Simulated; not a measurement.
Ionisation ladder of nitrogen, from N2+ to N6+. Each ion is in the ground configuration listed by NIST, and IE = E(next ion) - E(this ion), with E = 0 for the bare nucleus. Method: non-relativistic Kohn-Sham, BLYP, spin-unpolarised, spherical densities, point nucleus; computed with a radial shooting solver on a logarithmic mesh with Libxc functionals.

species,configuration,E (hartree),"IE, Delta-SCF (eV)",-e(HOMO) (eV),HOMO,<r> HOMO (bohr),"IE, NIST (eV)",kind,error (eV)
N2+,[He] 2s2 2p1,-52.92585,47.162,37.561,2p,1.14,47.445,semi-emp.,-0.284
N3+,[He] 2s2,-51.19270,77.757,68.028,2s,1.11,77.474,exp.,+0.284
N4+,[He] 2s1,-48.33518,97.308,87.565,2s,1.05,97.890,exp.,-0.582
N5+,[He],-44.75916,561.20,511.77,1s,0.227,552.07,theory,+9.1
N6+,1s1,-24.13532,656.76,610.86,1s,0.217,667.05,theory,-10.3

Reference values: NIST Atomic Spectra Database (exp. = measured, semi-emp. = semi-empirical, theory = theoretical value adopted there). The ionisation energy per charge of the ion left behind rises most, in proportion, at N5+ ([He]), from 19.462 to 93.534 eV. Against the entries that are not theoretical the mean signed error is -0.3 % and the largest -0.6 %. Spin polarisation and multiplet splitting are left out, so open shells lie too high by an amount that depends on their filling.

Beside tabulated values, note that spin-unpolarised runs miss the spin-polarisation part of the exchange energy of open shells.

Time and hardware: 5 timed runs behind this took 0.03 to 5.3 s of wall time each (median 0.04 s), on one thread (processor not recorded).
